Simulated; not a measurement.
Results of a calculation; reference values are marked as such.
Species: the einsteinium ion Es4+. Configuration: [Rn] 5f9.

Code: a radial shooting solver on a logarithmic mesh with Libxc functionals. Model: Dirac Kohn-Sham, PBE, spin-unpolarised, spherical densities, point nucleus; open shells are shared between the two j in proportion to 2j + 1.

Energy parts (hartree):
total: -34003.8634
kinetic: 43767.2882
electron-nucleus: -89597.5923
Hartree: 12375.3870
exchange-correlation: -548.9463

Orbitals (lengths in bohr, moments of r in powers of bohr):
orbital,occ.,eigenvalue (hartree),<1/r>,<r>,small-component weight
1s1/2,2,-5108.879,142.0,0.01216,1.52e-01
2s1/2,2,-983.0806,36.48,0.05020,3.64e-02
2p1/2,2,-949.6026,36.29,0.04023,3.65e-02
2p3/2,4,-745.3650,24.82,0.05148,2.98e-02
3s1/2,2,-255.0951,13.12,0.1313,1.26e-02
3p1/2,2,-239.9894,12.99,0.1228,1.26e-02
3p3/2,4,-192.0191,9.940,0.1430,1.06e-02
3d3/2,4,-169.0405,9.844,0.1227,1.05e-02
3d5/2,6,-159.7708,9.283,0.1285,1.00e-02
4s1/2,2,-68.95690,5.621,0.2835,4.71e-03
4p1/2,2,-62.02818,5.498,0.2808,4.60e-03
4p3/2,4,-49.06411,4.455,0.3193,3.84e-03
4d3/2,4,-38.33974,4.282,0.3132,3.63e-03
4d5/2,6,-36.02989,4.084,0.3243,3.45e-03
4f5/2,6,-21.90142,3.844,0.3076,3.11e-03
4f7/2,8,-21.26393,3.769,0.3129,3.04e-03
5s1/2,2,-17.11556,2.545,0.5776,1.62e-03
5p1/2,2,-14.28577,2.429,0.5958,1.52e-03
5p3/2,4,-10.95212,2.032,0.6762,1.24e-03
5d3/2,4,-6.85721,1.816,0.7395,1.02e-03
5d5/2,6,-6.36054,1.738,0.7667,9.62e-04
5f5/2,3.85714,-1.87389,1.264,1.040,5.43e-04
5f7/2,5.14286,-1.79955,1.232,1.066,5.20e-04
6s1/2,2,-3.75649,1.083,1.247,4.14e-04
6p1/2,2,-2.88578,0.9732,1.370,3.41e-04
6p3/2,4,-2.30468,0.8123,1.590,2.53e-04

The highest occupied level is 5f7/2 at -48.968 eV. Summed over all electrons, <r^2> = 44.96 bohr^2, which gives a Langevin (diamagnetic) susceptibility term of -35.6 x 10^-6 cm^3/mol.

The calculation behind this took 0.22 s (wall time) on one thread (processor not recorded).
